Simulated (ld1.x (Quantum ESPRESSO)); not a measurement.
# Cutoff test, uranium (U), PAW

| Property | Result |
| --- | --- |
| Element | uranium (U) |
| Generator | ld1.x (Quantum ESPRESSO) 7.5 |
| Type | PAW |
| Functional | PBE |
| Relativity | scalar-relativistic |
| Frozen core | [Xe] 4f14 |
| Valence charge | 24 |
| Reference configuration | 5d10 5f3 6s2 6p6 6d1 7s1 7p0 (charge +1) |
| Partial waves | 6s (bound): rcut 2.10, rcutus 2.20 bohr; 7s (bound): rcut 2.10, rcutus 2.20 bohr; 6p (bound): rcut 2.30, rcutus 2.55 bohr; 7p (bound, empty): rcut 2.30, rcutus 2.55 bohr; 5d (bound): rcut 1.25, rcutus 1.70 bohr; 6d (bound): rcut 1.25, rcutus 1.70 bohr; 5f (bound): rcut 1.70, rcutus 1.90 bohr; 5f channel at 0.1 Ry: rcut 1.70, rcutus 1.90 bohr |
| Local potential | all-electron potential smoothed inside 1.85 bohr (lloc = -2) |
| Core correction | a·sin(br)/r model core, default radius (ld1.x builds one for every PAW set, though the input has nlcc=.false.) |
| Augmentation charge | PSQ, inside the norm-conserving radii |

The pseudo-atom Hamiltonian at the reference potential is diagonalised in spherical Bessel functions j_l(qr) that vanish at 20 bohr, with q² up to the cutoff. All-electron valence levels (Ry): 6s -3.9642, 7s -0.6828, 6p -2.1543, 7p -0.3923, 5d -7.7195, 6d -0.5787, 5f -0.6892.

Task: How do the lowest levels (Ry) of each channel move with the cutoff, and are there ghosts?

Result:

```tsv
cutoff (Ry)	s #1	s #2	p #1	p #2	d #1	d #2	d #3	f #1	Σ f·Δε (mRy)
8	-3.9484	-0.6760	-2.1360	-0.3800	-0.6982	-0.1676	-0.0389	-0.0930	72269.3
15	-3.9639	-0.6822	-2.1540	-0.3912	-3.7163	-0.4956	-0.1376	-0.2062	41567.7
21	-3.9640	-0.6827	-2.1542	-0.3922	-7.1328	-0.5724	-0.1496	-0.4963	6453.2
35	-3.9641	-0.6828	-2.1543	-0.3923	-7.7130	-0.5785	-0.1507	-0.6876	70.4
45	-3.9641	-0.6828	-2.1543	-0.3923	-7.7181	-0.5786	-0.1507	-0.6884	17.6
60	-3.9641	-0.6828	-2.1543	-0.3923	-7.7193	-0.5787	-0.1507	-0.6891	3.4
80	-3.9641	-0.6828	-2.1543	-0.3923	-7.7194	-0.5787	-0.1507	-0.6892	1.5
110	-3.9641	-0.6828	-2.1543	-0.3923	-7.7195	-0.5787	-0.1507	-0.6892	0.4
400	-3.9641	-0.6828	-2.1543	-0.3923	-7.7195	-0.5787	-0.1507	-0.6892	0.0
```

Result: no extra level below or beside the all-electron valence levels (s, p, d, f tested); 10 mRy is reached at 55 Ry and 1 mRy at 90 Ry.

Test run stopped at test 5 of 7 (negative rho).

Time and hardware: the run behind this took 3.1 s on one thread (processor not recorded).
